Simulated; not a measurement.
Harmonic vibrations of Cu(C2H4)(SH) (C2H5CuS) by finite differences.

```yaml
crystal:
  periodic: [false, false, false]
  atoms:
    - {symbol: Cu, position_ang: [0.150647, 0.042264, -0.843711]}
    - {symbol: C, position_ang: [0.338608, -0.596556, 1.096468]}
    - {symbol: C, position_ang: [-0.111347, 0.699183, 1.081674]}
    - {symbol: H, position_ang: [-0.354074, -1.439747, 1.191237]}
    - {symbol: H, position_ang: [1.402402, -0.829751, 1.213464]}
    - {symbol: H, position_ang: [0.577778, 1.544025, 1.186578]}
    - {symbol: H, position_ang: [-1.178297, 0.932915, 1.163961]}
    - {symbol: S, position_ang: [0.224120, 0.044502, -2.983052]}
    - {symbol: H, position_ang: [-1.049836, -0.396844, -3.106618]}
basis:
  gaussian: {orbitals: def2-SVP}
hamiltonian: {xc: pbe0, dispersion: d4}
scf: {omitted_lower_state_checks: [starts]}
phonons: {temperatures: {t_min: 298.15, t_max: 900, t_step: 200}}
```

```sh
$ dft run in.yaml --threads 4 --pin off --events-out ev --progress --plain --max-ram 3916MiB
```

It prints (some lines left out):

```
Functional definition: PBE0
mean field -57608.02272434 eV, -2117.0557869991 hartree, gradient 5.0e-5 eV, S^2 0.000000; 0 other end points of the search recorded, 0 dependent functions left out
mean field -57608.02270848 eV, -2117.0557864163 hartree, gradient 1.6e-6 eV, S^2 0.000000; 0 other end points of the search recorded, 0 dependent functions left out
mean field -57608.02271988 eV, -2117.0557868353 hartree, gradient 1.6e-6 eV, S^2 0.000000; 0 other end points of the search recorded, 0 dependent functions left out
mean field -57608.02271299 eV, -2117.0557865821 hartree, gradient 2.7e-6 eV, S^2 0.000000; 0 other end points of the search recorded, 0 dependent functions left out
mean field -57608.02271597 eV, -2117.0557866915 hartree, gradient 2.8e-6 eV, S^2 0.000000; 0 other end points of the search recorded, 0 dependent functions left out
mean field -57608.02263436 eV, -2117.0557836925 hartree, gradient 1.7e-6 eV, S^2 0.000000; 0 other end points of the search recorded, 0 dependent functions left out
mean field -57608.02268009 eV, -2117.0557853731 hartree, gradient 1.8e-6 eV, S^2 0.000000; 0 other end points of the search recorded, 0 dependent functions left out
mean field -57608.02253326 eV, -2117.0557799772 hartree, gradient 8.6e-7 eV, S^2 0.000000; 0 other end points of the search recorded, 0 dependent functions left out
mean field -57608.02251810 eV, -2117.0557794199 hartree, gradient 2.7e-6 eV, S^2 0.000000; 0 other end points of the search recorded, 0 dependent functions left out
mean field -57608.02248831 eV, -2117.0557783253 hartree, gradient 1.7e-6 eV, S^2 0.000000; 0 other end points of the search recorded, 0 dependent functions left out
mean field -57608.02250213 eV, -2117.0557788332 hartree, gradient 2.0e-6 eV, S^2 0.000000; 0 other end points of the search recorded, 0 dependent functions left out
mean field -57608.02268837 eV, -2117.0557856772 hartree, gradient 2.1e-6 eV, S^2 0.000000; 0 other end points of the search recorded, 0 dependent functions left out
mean field -57608.02267987 eV, -2117.0557853649 hartree, gradient 2.1e-6 eV, S^2 0.000000; 0 other end points of the search recorded, 0 dependent functions left out
mean field -57608.02251447 eV, -2117.0557792868 hartree, gradient 2.8e-6 eV, S^2 0.000000; 0 other end points of the search recorded, 0 dependent functions left out
mean field -57608.02253622 eV, -2117.0557800859 hartree, gradient 9.7e-7 eV, S^2 0.000000; 0 other end points of the search recorded, 0 dependent functions left out
mean field -57608.02249888 eV, -2117.0557787137 hartree, gradient 1.9e-6 eV, S^2 0.000000; 0 other end points of the search recorded, 0 dependent functions left out
mean field -57608.02249067 eV, -2117.0557784119 hartree, gradient 1.7e-6 eV, S^2 0.000000; 0 other end points of the search recorded, 0 dependent functions left out
mean field -57608.02268962 eV, -2117.0557857232 hartree, gradient 2.1e-6 eV, S^2 0.000000; 0 other end points of the search recorded, 0 dependent functions left out
mean field -57608.02268014 eV, -2117.0557853749 hartree, gradient 2.1e-6 eV, S^2 0.000000; 0 other end points of the search recorded, 0 dependent functions left out
mean field -57608.02266975 eV, -2117.0557849931 hartree, gradient 2.6e-6 eV, S^2 0.000000; 0 other end points of the search recorded, 0 dependent functions left out
mean field -57608.02267212 eV, -2117.0557850801 hartree, gradient 2.1e-6 eV, S^2 0.000000; 0 other end points of the search recorded, 0 dependent functions left out
mean field -57608.02266699 eV, -2117.0557848918 hartree, gradient 1.1e-6 eV, S^2 0.000000; 0 other end points of the search recorded, 0 dependent functions left out
mean field -57608.02264018 eV, -2117.0557839065 hartree, gradient 2.6e-6 eV, S^2 0.000000; 0 other end points of the search recorded, 0 dependent functions left out
mean field -57608.02272731 eV, -2117.0557871084 hartree, gradient 1.5e-6 eV, S^2 0.000000; 0 other end points of the search recorded, 0 dependent functions left out
mean field -57608.02270435 eV, -2117.0557862648 hartree, gradient 2.1e-6 eV, S^2 0.000000; 0 other end points of the search recorded, 0 dependent functions left out
mean field -57608.02261654 eV, -2117.0557830377 hartree, gradient 2.7e-6 eV, S^2 0.000000; 0 other end points of the search recorded, 0 dependent functions left out
mean field -57608.02262330 eV, -2117.0557832862 hartree, gradient 1.3e-6 eV, S^2 0.000000; 0 other end points of the search recorded, 0 dependent functions left out
mean field -57608.02271673 eV, -2117.0557867195 hartree, gradient 2.1e-6 eV, S^2 0.000000; 0 other end points of the search recorded, 0 dependent functions left out
mean field -57608.02269317 eV, -2117.0557858538 hartree, gradient 2.5e-6 eV, S^2 0.000000; 0 other end points of the search recorded, 0 dependent functions left out
mean field -57608.02273409 eV, -2117.0557873574 hartree, gradient 1.5e-6 eV, S^2 0.000000; 0 other end points of the search recorded, 0 dependent functions left out
mean field -57608.02269679 eV, -2117.0557859868 hartree, gradient 2.2e-6 eV, S^2 0.000000; 0 other end points of the search recorded, 0 dependent functions left out
mean field -57608.02267923 eV, -2117.0557853414 hartree, gradient 2.1e-6 eV, S^2 0.000000; 0 other end points of the search recorded, 0 dependent functions left out
mean field -57608.02266338 eV, -2117.0557847591 hartree, gradient 2.6e-6 eV, S^2 0.000000; 0 other end points of the search recorded, 0 dependent functions left out
mean field -57608.02264157 eV, -2117.0557839577 hartree, gradient 2.6e-6 eV, S^2 0.000000; 0 other end points of the search recorded, 0 dependent functions left out
mean field -57608.02266505 eV, -2117.0557848204 hartree, gradient 1.1e-6 eV, S^2 0.000000; 0 other end points of the search recorded, 0 dependent functions left out
mean field -57608.02273370 eV, -2117.0557873431 hartree, gradient 1.5e-6 eV, S^2 0.000000; 0 other end points of the search recorded, 0 dependent functions left out
mean field -57608.02269767 eV, -2117.0557860190 hartree, gradient 2.1e-6 eV, S^2 0.000000; 0 other end points of the search recorded, 0 dependent functions left out
mean field -57608.02262714 eV, -2117.0557834272 hartree, gradient 1.4e-6 eV, S^2 0.000000; 0 other end points of the search recorded, 0 dependent functions left out
mean field -57608.02261166 eV, -2117.0557828583 hartree, gradient 1.1e-6 eV, S^2 0.000000; 0 other end points of the search recorded, 0 dependent functions left out
mean field -57608.02269750 eV, -2117.0557860130 hartree, gradient 2.6e-6 eV, S^2 0.000000; 0 other end points of the search recorded, 0 dependent functions left out
mean field -57608.02271234 eV, -2117.0557865584 hartree, gradient 2.1e-6 eV, S^2 0.000000; 0 other end points of the search recorded, 0 dependent functions left out
mean field -57608.02272886 eV, -2117.0557871653 hartree, gradient 1.4e-6 eV, S^2 0.000000; 0 other end points of the search recorded, 0 dependent functions left out
mean field -57608.02270320 eV, -2117.0557862225 hartree, gradient 2.0e-6 eV, S^2 0.000000; 0 other end points of the search recorded, 0 dependent functions left out
mean field -57608.02263168 eV, -2117.0557835940 hartree, gradient 1.9e-6 eV, S^2 0.000000; 0 other end points of the search recorded, 0 dependent functions left out
mean field -57608.02266967 eV, -2117.0557849902 hartree, gradient 2.1e-6 eV, S^2 0.000000; 0 other end points of the search recorded, 0 dependent functions left out
mean field -57608.02270778 eV, -2117.0557863905 hartree, gradient 2.4e-6 eV, S^2 0.000000; 0 other end points of the search recorded, 0 dependent functions left out
mean field -57608.02272125 eV, -2117.0557868857 hartree, gradient 1.4e-6 eV, S^2 0.000000; 0 other end points of the search recorded, 0 dependent functions left out
mean field -57608.02264742 eV, -2117.0557841726 hartree, gradient 1.2e-6 eV, S^2 0.000000; 0 other end points of the search recorded, 0 dependent functions left out
mean field -57608.02271963 eV, -2117.0557868262 hartree, gradient 2.9e-6 eV, S^2 0.000000; 0 other end points of the search recorded, 0 dependent functions left out
mean field -57608.02266928 eV, -2117.0557849757 hartree, gradient 1.1e-6 eV, S^2 0.000000; 0 other end points of the search recorded, 0 dependent functions left out
mean field -57608.02263549 eV, -2117.0557837340 hartree, gradient 2.5e-6 eV, S^2 0.000000; 0 other end points of the search recorded, 0 dependent functions left out
mean field -57608.02272029 eV, -2117.0557868503 hartree, gradient 2.3e-6 eV, S^2 0.000000; 0 other end points of the search recorded, 0 dependent functions left out
mean field -57608.02271028 eV, -2117.0557864824 hartree, gradient 1.7e-6 eV, S^2 0.000000; 0 other end points of the search recorded, 0 dependent functions left out
mean field -57608.02270909 eV, -2117.0557864387 hartree, gradient 1.6e-6 eV, S^2 0.000000; 0 other end points of the search recorded, 0 dependent functions left out
mean field -57608.02273116 eV, -2117.0557872500 hartree, gradient 1.6e-6 eV, S^2 0.000000; 0 other end points of the search recorded, 0 dependent functions left out
Total energy: -57608.17165634 eV, -2117.0612601493 hartree
Atom 0 at     0.150647     0.042264    -0.843711 Å, force    -0.002676    -0.000767    -0.012495 eV/Å
Atom 1 at     0.338608    -0.596556     1.096468 Å, force     0.002226     0.000311    -0.004661 eV/Å
Atom 2 at    -0.111347     0.699183     1.081674 Å, force    -0.003482    -0.001546    -0.004405 eV/Å
Atom 3 at    -0.354074    -1.439747     1.191237 Å, force    -0.000868     0.005829     0.002568 eV/Å
Atom 4 at     1.402402    -0.829751     1.213464 Å, force    -0.001447     0.005233     0.005545 eV/Å
Atom 5 at     0.577778     1.544025     1.186578 Å, force     0.003557    -0.005171     0.005301 eV/Å
Atom 6 at    -1.178297     0.932915     1.163961 Å, force     0.003216    -0.003569     0.003117 eV/Å
Atom 7 at     0.224120     0.044502    -2.983052 Å, force    -0.006873    -0.002157     0.006975 eV/Å
Atom 8 at    -1.049836    -0.396844    -3.106618 Å, force     0.006347     0.001837    -0.001945 eV/Å
Dipole moment:    -0.181964    -0.051135     1.068933 e Å
Vibrations: 81.20 102.30 210.47 313.62 355.48 429.61 457.45 556.91 804.92 944.72 948.17 994.20 1203.30 1308.23 1431.29 1596.95 2691.65 3144.41 3154.65 3243.15 3260.53 cm⁻¹, zero-point energy 1.688244 eV
Checks for a lower state left out: starts
```

Run time 63 s (4 threads of Arm Neoverse V1 on a shared host).
